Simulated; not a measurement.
Basis sets compared for Al(NHMe2)Et3 (C₈H₂₂AlN). Total charge 0; singlet. Geometry PBE-D4/def2-SVP. The program on 4 threads of Arm Neoverse V1 on a shared host; times are rough, and most runs start from earlier orbitals.

```xyz
32

Al    0.030    0.045   -0.272
N     0.446   -0.763    1.626
C     1.892   -0.988    1.824
C    -0.361   -1.961    1.929
H     0.147   -0.006    2.260
H     2.439   -0.045    1.637
H     2.242   -1.741    1.092
H     2.121   -1.352    2.849
H    -0.167   -2.344    2.955
H    -1.434   -1.718    1.822
H    -0.113   -2.756    1.199
C     1.079    1.756   -0.170
C     0.654    2.775   -1.245
H     2.171    1.556   -0.268
H     0.961    2.225    0.837
H     1.218    3.733   -1.200
H     0.797    2.372   -2.271
H    -0.424    3.035   -1.160
C    -1.953    0.316   -0.144
C    -2.417    1.156    1.057
H    -2.503   -0.653   -0.174
H    -2.261    0.830   -1.085
H    -3.510    1.368    1.066
H    -2.201    0.658    2.032
H    -1.902    2.141    1.093
C     0.678   -1.375   -1.529
C     0.161   -1.168   -2.967
H     0.371   -2.390   -1.179
H     1.794   -1.400   -1.540
H     0.512   -1.945   -3.682
H    -0.951   -1.175   -3.007
H     0.481   -0.188   -3.384
```

Binding counts from free atoms (Al doublet, N quartet, C triplet, H doublet) in the same basis, without a counterpoise term.

| level | functions | energy (Eh) | HOMO (eV) | LUMO (eV) | binding per atom (eV) | wall time |
| --- | --- | --- | --- | --- | --- | --- |
| PBE-D4/def2-SVP | 254 | -614.3053 | -4.90 | -0.09 | 4.01 | 6 s |
| PBE0-D4/def2-SVP | 254 | -614.4087 | -6.17 | 0.80 | 3.97 | 9.5 s |

Estimate the rows for PBE-D4/def2-TZVP, PBE0-D4/def2-TZVP (with forces).


```csv
level,functions,energy (Eh),HOMO (eV),LUMO (eV),binding per atom (eV),wall time
PBE-D4/def2-TZVP,448,-614.7970,-5.02,-0.52,3.98,12 s
PBE0-D4/def2-TZVP (with forces),448,-614.8868,-6.24,0.33,3.94,36 s
```
